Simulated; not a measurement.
`O=C(O)c1ccco1` + H₂ → `c1ccoc1` + `O=CO` at 298.15 K and 1 bar (hydrogenolysis of a C–C bond).

Isolated molecules relaxed with PBE0-D4/def2-TZVP; ΔE leaves out vibrations. CBS: MP2 limit from def2 TZ/QZ plus the TZ coupled-cluster correction, frozen cores. This one scheme is used for every species. One conformer a species, not always the lowest.

| species | CCSD(T)/CBS energy (Eh) | H − E (kJ/mol) | S (J/(mol·K)) |
| --- | --- | --- | --- |
| `O=C(O)c1ccco1` | -418.17235 | 244.6 | 336.6 |
| H₂ | -1.17544 | 35.1 | 130.4 |
| `c1ccoc1` | -229.75407 | 197.0 | 266.2 |
| `O=CO` | -189.60296 | 100.2 | 248.1 |

H − E and S are ideal-gas, rigid-rotor, harmonic terms from PBE0-D4/def2-TZVP, for one conformer and one mirror image of each species. For small species the MP2-based limit differs from directly extrapolated CCSD(T) by up to some mEh (0.8 for H₂); such offsets cancel only in part. 1 Eh = 2625.50 kJ/mol, R = 8.31446 J/(mol·K).

Task: By hand: ΔE, ΔH, ΔS and ΔG.

Result: ΔE = (-229.75407) + (-189.60296) − (-418.17235) − (-1.17544) = -0.00924 Eh = -24.3 kJ/mol. Δ(H − E) = 197.0 + 100.2 − 244.6 − 35.1 = 17.5, so ΔH = -6.8 kJ/mol. ΔS = 266.2 + 248.1 − 336.6 − 130.4 = 47.3 J/(mol·K). ΔG = -6.8 − 298.15 × (47.3)/1000 = -20.9 kJ/mol.

Task: By hand: the equilibrium constant, and the temperature at which ΔG would vanish if ΔH and ΔS stayed fixed.

Result: log₁₀ K = −ΔG/(RT ln 10) = 3.7. ΔH and −TΔS have one sign here, so there is no such temperature.

TΔS isn't small against ΔH here. A doubt of 5 kJ/mol in ΔE shifts log₁₀ K by 0.9 here. Other conformers and mirror images would add mixing entropy, several J/(mol·K) or more a flexible species. These are equilibria of isolated gas molecules and say nothing of rates. Largest T1 diagnostic: 0.016 (customary marks: 0.02 for closed shells, 0.045 for open ones).

Wall-clock times of runs on species here (2 to 12 atoms): PBE0-D4/def2-TZVP relaxation (4 runs), 0.15 to 51 s each on 2 threads, plus one NVIDIA H100 GPU for one of the runs; PBE0-D4/def2-TZVP vibrational analysis (4 runs), 0.15 s to 4.6 min each on 2 threads, plus one NVIDIA H100 GPU for one of the runs. They ran on AMD EPYC or AMD EPYC 7R13 (where recorded). Some hosts and some GPUs were shared, so the times are rough. The program was a development build.
